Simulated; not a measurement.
The radon ion Rn8+, configuration [Xe] 4f14 5d10 (the NIST ground configuration). Method: Dirac Kohn-Sham, PBE, spin-unpolarised, spherical densities, finite nucleus; Fermi nuclear charge, rms radius 5.6915 fm; computed with a radial shooting solver on a logarithmic mesh with Libxc functionals.

Unscreened Slater integrals over Kohn-Sham orbitals (eV). Large and small components are both included.

\begin{tabular}{lr}
integral & value \\ \hline
F0(5d5/2,5d5/2) & 23.305 \\
F2(5d5/2,5d5/2) & 12.424 \\
F4(5d5/2,5d5/2) & 8.4377 \\
F0(5d5/2,5d3/2) & 23.615 \\
F2(5d5/2,5d3/2) & 12.573 \\
G2(5d5/2,5d3/2) & 12.546 \\
G4(5d5/2,5d3/2) & 8.5219 \\
F0(5d5/2,5p3/2) & 25.109 \\
F2(5d5/2,5p3/2) & 13.153 \\
G1(5d5/2,5p3/2) & 16.407 \\
G3(5d5/2,5p3/2) & 10.329 \\
F0(5d5/2,5p1/2) & 25.964 \\
G3(5d5/2,5p1/2) & 9.5506 \\
F0(5d3/2,5d3/2) & 23.943 \\
F2(5d3/2,5d3/2) & 12.751 \\
F0(5d3/2,5p3/2) & 25.522 \\
F2(5d3/2,5p3/2) & 13.471 \\
G1(5d3/2,5p3/2) & 16.983 \\
G3(5d3/2,5p3/2) & 10.696 \\
F0(5d3/2,5p1/2) & 26.439 \\
G1(5d3/2,5p1/2) & 16.034 \\
F0(5p3/2,5p3/2) & 27.535 \\
F2(5p3/2,5p3/2) & 14.901 \\
F0(5p3/2,5p1/2) & 28.765 \\
G2(5p3/2,5p1/2) & 14.949 \\
F0(5p1/2,5p1/2) & 30.263 \\
\end{tabular}

The calculation behind this took 0.11 s on one thread (processor not recorded).
